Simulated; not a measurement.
The americium ion Am+, configuration [Rn] 5f7 7p1 (not the ground configuration). All-electron calculation, scalar-relativistic Kohn-Sham, BLYP, spin-polarised, spherical densities, finite nucleus; open shells are filled with parallel spins first (spin-orbit coupling, left out, can overturn this in heavy ions); Fermi nuclear charge, rms radius 5.9048 fm. Program: a radial shooting solver on a logarithmic mesh with Libxc functionals.

Radial electron density D(r) = 4 pi r^2 rho(r):

```
   r/bohr * D(r) (the largest magnitude, 187, reaches the edge; | marks zero)
  0.00102 |       *
 0.001404 |           *
 0.001949 |                *
 0.002706 |                      *
 0.003756 |                              *
 0.005215 |                                    *
 0.007239 |                                        *
 0.009969 |                                       *
  0.01384 |                                    *
  0.01921 |                                    *
  0.02667 |                                            *
  0.03702 |                                                      *
  0.05139 |                                                  *
  0.07077 |                                           *
  0.09825 |                                                  *
   0.1364 |                                                *
   0.1893 |                                 *
   0.2628 |                                      *
   0.3648 |                            *
   0.5024 |             *
   0.6975 |           *
   0.9682 |      *
    1.344 |   *
    1.866 | *
     2.57 |*
    3.567 *
    4.952 *
    6.874 *
    9.542 *
    13.25 *
```

D(r) has 4 maxima, at r = 0.00803, 0.0404, 0.113, 0.278 bohr, and minima at 0.0164, 0.0713, 0.199 bohr, inside which lie 1.83, 10.80, 30.13 electrons.

The calculation behind this took 0.52 s of wall time on one thread (processor not recorded).
